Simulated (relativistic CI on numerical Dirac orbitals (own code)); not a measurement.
**The 6d ions of charge 4+**

These numbers are calculated, not measured: Dirac-Coulomb-Breit CI, orbitals from a KLI potential per configuration, QED by a radiative potential, unscaled Slater integrals (own radial code, finite nucleus).

Each species is treated in one configuration, given outside its closed core, with all valence electrons in the open shell. Radial values are for the open shell of highest l, unscaled and averaged over j; ζ includes the Breit term. Labels give the leading LS character, summed over repeated terms.

| Ion | Configuration | Its lowest level | LS weight (%) | F² (cm⁻¹) | F⁴ (cm⁻¹) | g_J | g√(J(J+1)) | ζ (cm⁻¹) |
| --- | --- | --- | --- | --- | --- | --- | --- | --- |
| Db4+ | 6d | 2D_3/2 | 100 |  |  | 0.799 | 1.55 | 4378 |
| Sg4+ | 6d2 | 3F_2 | 87 | 56740 | 38240 | 0.715 | 1.75 | 5144 |
| Bh4+ | 6d3 | 4F_3/2 | 76 | 58730 | 39620 | 0.526 | 1.02 | 5961 |
| Hs4+ | 6d4 | J = 0 (mixed) | 49 | 60730 | 41010 |  | 0.00 | 6829 |
| Mt4+ | 6d5 | 6S_5/2 | 62 | 62710 | 42390 | 1.788 | 5.29 | 7747 |
| Ds4+ | 6d6 | 5D_4 | 61 | 64670 | 43750 | 1.373 | 6.14 | 8716 |
| Rg4+ | 6d7 | 4F_9/2 | 73 | 66610 | 45090 | 1.267 | 6.30 | 9737 |
| Cn4+ | 6d8 | 3F_4 | 92 | 68530 | 46420 | 1.230 | 5.50 | 10810 |

Time and hardware: 8 timed runs behind this needed 0.21 to 0.24 s of wall time each (median 0.21 s), on one thread (processor not recorded).
